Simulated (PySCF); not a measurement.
Molecule: SMILES C1[CH2][GeH2][CH2]1, C$_{3}$H$_{8}$Ge.

Mapped SMILES: `[CH2:1]1[CH2:2][GeH2:3][CH2:4]1`. Hydrogens are named by the atom that carries them.

Geometry PBE0-D3(BJ)/def2-SVP throughout; GIAO in PySCF, gas phase, one conformer, non-relativistic; equivalent atoms averaged; basis pcSseg-2.

For orientation, CAM-B3LYP gives these absolute shieldings σ: C1 155.2, C2/C4 164.7, Ge3 1425.5, H(Ge3) 26.51, H(C1) 29.02, H(C2)/H(C4) 29.77 ppm.

A run gave: C1 149.5, C2/C4 159.0, Ge3 1406.3, H(Ge3) 26.51, H(C1) 28.97, H(C2)/H(C4) 29.74 ppm (absolute shieldings σ).

Q: Which functional was used in that run?
A. B3LYP
B. B97-D
C. PBE0
D. mPW1PW91
E. BLYP

A: A. Ge3 tells them apart best: B3LYP gives 1406.3, PBE0 gives 1447.0, BLYP gives 1357.5, mPW1PW91 gives 1439.2, B97-D gives 1378.5 ppm.

Time and hardware: 6 timed runs behind this (inputs of 12 atoms) took 35 to 56 s of wall time each (median 37 s), on one thread of Arm Neoverse V1 or Intel Xeon 6975P-C. The hosts were shared with other jobs.
